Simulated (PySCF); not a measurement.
CH7GaO (SMILES O.[CH3][GaH2]), singlet, geometry from GFN2-xTB (such geometries of metal compounds can be far from the true shape); B3LYP/6-31G, IEF-PCM(water) run with PySCF.

A correct input:

PySCF was given this input:
```python
from pyscf import gto, scf, dft, solvent

mol = gto.Mole()
mol.atom = '''
    Ga    0.409812   -0.202989   -0.125887
    H     1.137772   -0.922036    1.059729
    H     1.385254    0.740739   -0.917171
    C    -1.307801   -0.859214   -0.934327
    H    -1.798822   -0.077628   -1.523936
    H    -2.011039   -1.179088   -0.158908
    H    -1.158458   -1.712667   -1.602145
    O    -0.264847    1.358216    1.225515
    H    -0.717660    2.172514    0.976730
    H     0.424355    1.560367    1.870043
'''
mol.basis = '6-31g'
mol.charge = 0
mol.spin = 0
mol.verbose = 4
mol.build()

mf = dft.RKS(mol)
mf.xc = 'b3lyp'
mf = mf.PCM()
mf.with_solvent.method = 'IEF-PCM'
mf.with_solvent.eps = 78.3553
mf.kernel()
```

It converges to -2042.08187 Eh.

Edit:
```diff
 mf = mf.PCM()
-mf.with_solvent.method = 'IEF-PCM'
+mf.with_solvent.method = 'IEFPCM-SMD'
 mf.with_solvent.eps = 78.3553
```

Problem. What happens when this is run?

Solution. The model's name is misspelt. The program stops before any SCF cycle: `RuntimeError: Unknown implicit solvent model: IEFPCM-SMD`.

Edit:
```diff
 mf.with_solvent.method = 'IEF-PCM'
-mf.with_solvent.eps = 78.3553
+mf.with_solvent.eps = 1.78
 mf.kernel()
```

Problem. Predict the outcome of the edited job.

Solution. The optical dielectric constant of water was typed for the static one. The run ends without an error, but with the wrong result: -2042.06941 Eh against -2042.08187 Eh for the correct input (7.82 kcal/mol).
